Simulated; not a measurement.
All-electron atom: the lanthanum ion La+ in [Kr] 4d10 5s1.5 5p6 5d2 6p0.5 (fractional occupations, a model configuration). Calculated with a radial shooting solver on a logarithmic mesh with Libxc functionals: scalar-relativistic Kohn-Sham, SCAN, spin-polarised, spherical densities, finite nucleus; open shells are filled with parallel spins first (spin-orbit coupling, left out, can overturn this in heavy ions); meta-GGA in the generalised Kohn-Sham scheme; Fermi nuclear charge, rms radius 4.855 fm.

Normalised radial functions P(r) = r R(r), r in bohr:

```
   r/bohr * 5s up (the largest magnitude, 0.939, reaches the edge; | marks zero)
  0.00191                             | *
 0.003062                             | *
  0.00487                             |  *
 0.007746                             |   *
  0.01242                             |   *
  0.01975                             |  *
  0.03166                             *
  0.05036                        *    |
  0.08009                       *     |
   0.1284                             |*
   0.2042                             |         *
   0.3248                             *
   0.5207              *              |
   0.8281                             |   *
    1.328                             |                          *
    2.112                             |                *
    3.358                             |  *
    5.384                             *
    8.563                             *
    13.73                             *
```

5s up: eigenvalue -47.110 eV, 4 radial nodes at r = 0.0309, 0.122, 0.323, 0.774 bohr, <r> = 1.56 bohr, 90 % of the charge inside 2.24 bohr.

The run behind this took 0.35 s of wall time on one thread (processor not recorded).
